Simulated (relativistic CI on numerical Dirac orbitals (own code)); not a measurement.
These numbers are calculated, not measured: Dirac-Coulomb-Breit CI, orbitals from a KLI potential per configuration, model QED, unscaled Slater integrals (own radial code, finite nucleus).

The strongest absorption lines from the ground level of an ion, among the configurations computed and to levels below about 684 eV (vacuum wavelength in Å, gf): 21.299 (0.015), 24.601 (0.23), 25.791 (6.5), 26.910 (1.4), 27.227 (0.00016), 27.593 (0.00025), 28.326 (1.1e-05), 32.202 (1.1e-05).

(1) Which ion is it?
A. No⁴⁴⁺
B. Ds⁵²⁺
C. Cf⁴⁰⁺
D. Sg⁴⁸⁺

Answers

(1) D. Sg⁴⁸⁺ has 58 electrons and the ground level 4s2 4p6 4d10 4f12 3H_6; the strongest line goes to 4s2 4p6 4d9 4f13 3G°_5. The pattern of lines fixes the number of electrons, and along that sequence the line energies rise steadily with the charge (about as its square where n changes within one kind of shell, about linearly where n is kept but much faster in heavy ions where fine structure, which grows about as Z⁴, sets the gap, and irregularly where shells cross), which fixes Z. Configurations outside the model, such as inner-shell arrays, can give stronger lines. At this charge energies of transitions that change n are usually good to better than 1 %, and those within a shell (Δn = 0) to a few per cent.

LS names give the leading component of a level, which can be under half, so a name can repeat, a term be missing and a line seem to break the LS rules.

Run time: the calculation behind this took 4.5 s (wall time) on one thread (processor not recorded).
